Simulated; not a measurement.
A set of 12 reactions (redistribution), with CCSD(T)/CBS values in kJ/mol:

| reaction | ΔE |
| --- | --- |
| `[SiH3][PH][GaH][SiH3]` + `[SiH3][O][SbH2]` → `[SiH3][GaH][O][SbH2]` + `[SiH3]P[SiH3]` | 53.7 |
| `C[SiH](C)[AlH][OH]` + `BN(C)[SiH2]C` → `BN([SiH2]C)[SiH](C)C` + `[CH3][AlH][OH]` | -141.7 |
| `SC[O][ZnH]` + `[SiH3]OBCl` → `[SiH3][O][ZnH]` + `SCOBCl` | -2.8 |
| `[CH3][GeH]([F])[InH2]` + `BO[Si](O)(O)O` → `O[Si](O)(O)[O][InH2]` + `[BH2][GeH]([CH3])[F]` | 93.7 |
| `CC1=CC(C)=[O+][Al-]([OH])([Cl])[O]1` + `CB(F)C[SiH3]` → `[OH][Al]([Cl])[CH2][SiH3]` + `CC1=CC(C)=[O+][B-](C)(F)O1` | 105.7 |
| `[GaH2][CH]1B[SiH2]1` + `[SiH3]BCBr` → `[SiH3]B[CH2][GaH2]` + `BrC1B[SiH2]1` | 55.4 |
| `C=[CH][SnH]([Cl])[Cl]` + `CN[SiH2]O` → `C[NH][SnH]([Cl])[Cl]` + `C=C[SiH2]O` | 51.1 |
| `C=C[SiH2]N[SiH2]O` + `C=C[SiH](F)Br` → `O[SiH2]N[SiH2]F` + `C=C[SiH](Br)C=C` | -15.7 |
| `[CH3][GeH]([F])[InH2]` + `N[SiH](S)Cl` → `N[SiH](Cl)[InH2]` + `[CH3][GeH]([F])[SH]` | 28.2 |
| `[SiH3][PH][GaH][SiH3]` + `O[SiH2][O][AlH2]` → `[AlH2][O][GaH][SiH3]` + `O[SiH2]P[SiH3]` | 89.2 |
| `[CH3][Zn][CH2][InH2]` + `[NH2][AlH][O]C[SiH3]` → `[CH3][Zn][O][AlH][NH2]` + `[SiH3]C[CH2][InH2]` | -136.0 |
| `C=[CH][SnH]([Cl])[Cl]` + `BCO[SiH2][SiH3]` → `B[CH2][SnH]([Cl])[Cl]` + `C=CO[SiH2][SiH3]` | -61.5 |

Gas-phase electronic energies from the program, PBE0-D4/def2-TZVP geometries. CBS: MP2 limit from def2 TZ/QZ plus the TZ coupled-cluster correction, frozen cores. This one scheme is used for every species. Functionals use def2-TZVPP. B3LYP here is the variant with VWN-RPA as its local correlation; programs differ in this. def2 core potentials past Kr. For Br, Ga, Ge, In, Sb, Sn outer-core shells are correlated without core-valence functions, which leaves a few kJ/mol of doubt a bond. Scalar relativity is left out up to krypton. Each species was taken in one conformer, which may not be the lowest. Close contacts that the SMILES don't draw, and that count in the energies: Zn···S 2.78 Å in `SC[O][ZnH]`; In···O 2.42 Å in `O[Si](O)(O)[O][InH2]`; Br···B 2.29 Å in `[SiH3]BCBr`.

Give the mean, mean absolute and largest difference (level minus CCSD(T)/CBS, kJ/mol) for: PBE-D4, r2SCAN-D4, B3LYP-D4, ωB97M-V, B2PLYP, PBE, r2SCAN, PBE0, HF/def2-TZVPP, MP2/def2-TZVPP, CCSD/def2-TZVPP, CCSD(T)/def2-TZVPP, MP2/def2-QZVPP, HF/CBS(def2). (Estimate.)

The program gave:
```
             level  mean  mean absolute  largest
            PBE-D4   1.5           10.9     22.3
         r2SCAN-D4   1.2            4.5     10.9
          B3LYP-D4   2.7            6.8     25.7
           ωB97M-V   1.3            4.6     15.3
            B2PLYP   1.4            5.2     18.4
               PBE   2.1           11.3     29.1
            r2SCAN   1.5            4.6     11.2
              PBE0   3.5            7.3     21.5
     HF/def2-TZVPP   6.3           11.9     26.3
    MP2/def2-TZVPP  -1.6            3.5     -8.8
   CCSD/def2-TZVPP   0.7            3.7      8.6
CCSD(T)/def2-TZVPP  -0.2            3.3      6.6
    MP2/def2-QZVPP  -1.5            3.3    -11.3
      HF/CBS(def2)   6.2           12.0     30.0
```

The largest T1 diagnostic in the set is 0.016, for `SC[O][ZnH]` (customary mark 0.02).

CCSD(T)/CBS is a level of theory with its own doubt, and the functionals carry their triple-zeta basis error, so these figures describe this set and don't rank the functionals.

Wall-clock times of runs on species here (7 to 21 atoms): PBE-D4/def2-TZVPP single point (45 runs), 1.1 to 9.5 s each on 2 to 4 threads, plus one NVIDIA H100 GPU for 5 of the runs; r2SCAN-D4/def2-TZVPP single point (45 runs), 1.8 to 13 s each on 2 to 4 threads, plus one NVIDIA H100 GPU for 5 of the runs; B97M-V/def2-TZVPP single point (42 runs), 2.9 to 24 s each on 2 to 4 threads, plus one NVIDIA H100 GPU for 5 of the runs; wB97M-V/def2-TZVPP single point (45 runs), 3.9 to 31 s each on 2 to 4 threads, plus one NVIDIA H100 GPU for 5 of the runs; PBE0-D4/def2-TZVP relaxation (45 runs), 12 s to 3.7 min each on 2 to 4 threads, plus one NVIDIA H100 GPU for 6 of the runs; PBE0-D4/def2-TZVP vibrational analysis (39 runs), 38 s to 5.2 min each on 2 to 4 threads, plus one NVIDIA H100 GPU for 3 of the runs. They ran on various AMD EPYC, Arm Neoverse and Intel Xeon processors (where recorded). Some hosts and some GPUs were shared, and the program was a development build.
